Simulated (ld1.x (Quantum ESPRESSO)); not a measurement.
Po, TM: configuration errors across variants

ld1.x (Quantum ESPRESSO) 7.5 input, shortened:

```
&input
   title='Po', zed=84., rel=1, dft='PBE', iswitch=3,
   config='[Xe] 4f14 5d10 6s2 6p2'
 /
 &inputp
   pseudotype=2, tm=.true., lloc=1,
   nlcc=.false.
 /
3
6S  1  0   2.00   0.00  1.65  1.65  0.0
5D  3  2  10.00   0.00  1.50  1.50  0.0
6P  2  1   2.00   0.00  1.65  1.65  0.0
 &test
   configts(1)='5d10 6s2 6p2'
 /
```

All-electron excitation energies from the reference (eV): (1) 5d10 6s2 6p4 -26.204; (2) 5d10 6s2 6p3 -16.995; (3) 5d10 6s2 6p1 25.508; (4) 5d10 6s2 6p3.5 -22.519; (5) 5d9 6s2 6p4 13.520; (6) 5d10 6s0 6p6 -2.973; (7) 5d10 6s1 6p5 -14.748.

Tests that are not counted but printed errors over 1 eV. “wave 6p (bound): rc 1.65 bohr becomes 6p (bound): rc 1.40 bohr”: 5d9 6s2 6p4 (solver errors, printed error -75.5 eV).

1 further variants failed, have other tests or too few solved ones, and are left out.

A true bound ghost makes a file unfit for plane-wave use even where its test errors are small: the radial tests pick states by their node count and pass the ghost by. Where a test does run into it, the solver fails or the error is huge.

The file “wave 6p (bound): rc 1.65 bohr becomes 6p (bound): rc 1.40 bohr” misses its own reference levels by 0.8 eV.

Errors AE − PS in meV (a dash: test not solved or not reliable):

```csv
change,(1),(2),(3),(4),(5),(6),(7),bound ghosts
base,+50,+20,-0.9,+35,-34,+11,+31,s
wave 6p (bound): rc 1.65 bohr becomes 6p (bound): rc 1.40 bohr,+279,+123,-30,+202,–,+59,+91,p (extra level of the local part)
wave 6p (bound): rc 1.65 bohr becomes 6p (bound): rc 1.62 bohr,+50,+20,-0.9,+35,-34,+11,+31,s
wave 6p (bound): rc 1.65 bohr becomes 6p (bound): rc 1.78 bohr,+33,+14,-6.9,+24,-211,+6.9,+21,s
wave 6p (bound): rc 1.65 bohr becomes 6p (bound): rc 1.94 bohr,+29,+13,-5.2,+21,-270,-16,+9.5,none
wave 6p (bound): rc 1.65 bohr becomes 6p (bound): rc 2.08 bohr,+24,+12,-7.4,+18,-323,-30,+3.7,none
wave 6p (bound): rc 1.65 bohr becomes 6p (bound): rc 2.32 bohr,+24,+12,-7.6,+18,-331,-33,+2.5,none
wave 6p (bound): rc 1.65 bohr becomes 6p (bound): rc 2.46 bohr,+25,+12,-7.6,+19,-320,-28,+4.6,none
```

**Question.** Give the same row for: wave 6p (bound): rc 1.65 bohr becomes 6p (bound): rc 1.28 bohr.

**Answer.** –, –, –, –, –, –, –; bound ghosts: not determined. Not counted: 5d10 6s1 6p5 (solver errors, printed error -2018 eV); 5d10 6s0 6p6 (solver errors, printed error -1670 eV); 5 more.

Run times: 9 timed runs behind this took 1.7 to 11 s of wall time each (median 1.9 s), on one thread (processor not recorded).
